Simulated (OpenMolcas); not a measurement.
## Pa3+: moving or changing the point charges

Pa3+ among 8 point charges of -1 e arranged as a cube (Oh), 2.55 Å from the ion.
```
   1.4722    1.4722    1.4722  -1.00
   1.4722    1.4722   -1.4722  -1.00
   1.4722   -1.4722    1.4722  -1.00
   1.4722   -1.4722   -1.4722  -1.00
  -1.4722    1.4722    1.4722  -1.00
  -1.4722    1.4722   -1.4722  -1.00
  -1.4722   -1.4722    1.4722  -1.00
  -1.4722   -1.4722   -1.4722  -1.00
```

```json
{
 "Program": "OpenMolcas 26.06",
 "Method": "SS-CASPT2, IPEA 0.25 Eh, imaginary shift 0.1 Eh (closed shells correlated: 6s 6p)",
 "Basis": "ANO-RCC-VDZP [8s7p5d3f1g]",
 "Scalar Hamiltonian": "DKH2, point nucleus",
 "Active space": "2 electrons in 7 orbitals (5f)",
 "State averaging": "2S+1 = 3 even, 21 roots; 2S+1 = 1 even, 28 roots kept (CI in the orbitals of an earlier block)",
 "Spin-orbit coupling": "RASSI with atomic mean-field integrals over the reference wave functions"
}
```

Runs around this geometry, states (labels of O, the rotations of Oh). Energies in cm-1 above the lowest state or level, χT in cm3 K/mol; under a threefold ground state the first gap can be a small split of the lowest multiplet, not the spin-orbit step.

```json
{"R (Å)": "2.55", "Ground state": "3T1", "First state of that spin": "3E 160", "First gap with spin-orbit (degeneracies)": "500 (3, 2)", "Width of lowest J": "925", "χT at 300 K": "1.433"}
{"R (Å)": "2.82", "Ground state": "3T1", "First state of that spin": "3E 130", "First gap with spin-orbit (degeneracies)": "320 (3, 2)", "Width of lowest J": "573", "χT at 300 K": "1.563"}
{"R (Å)": "2.92", "Ground state": "3T1", "First state of that spin": "3E 130", "First gap with spin-orbit (degeneracies)": "260 (3, 2)", "Width of lowest J": "443", "χT at 300 K": "1.598"}
```

Taking the width of the lowest J multiplet as R^-n, n = -ln(443 / 925) / ln(2.92 / 2.55) = 5.4 between the shortest and longest distance.

Roots that are degenerate in the reference are averaged as groups; the widest CASPT2 spread within a group is 1100 cm-1 (the 3-fold group of multiplicity 1 near 4330 cm-1 above the lowest state of its run, R = 2.82). Shifts and gaps below about the spread of the groups concerned are not significant. Over all roots computed the reference weight is 0.88 to 0.94 in R = 2.55, 0.87 to 0.94 in R = 2.82, 0.87 to 0.94 in R = 2.92; the roots of lowest weight are the least certain, and an intruder state may touch them. Point charges carry no covalency, so the field is a model and not that of real ligands. No measured value stands beside these numbers.

Run times: 3 timed runs behind this needed 11 to 14 s of wall time each, on one thread of Arm Neoverse V2 (where recorded). Launch command: `OMP_NUM_THREADS=1 MOLCAS_MEM=2252 MOLCAS_PROJECT=a pymolcas a.inp > a.log`. Some hosts were shared, so the times are rough.
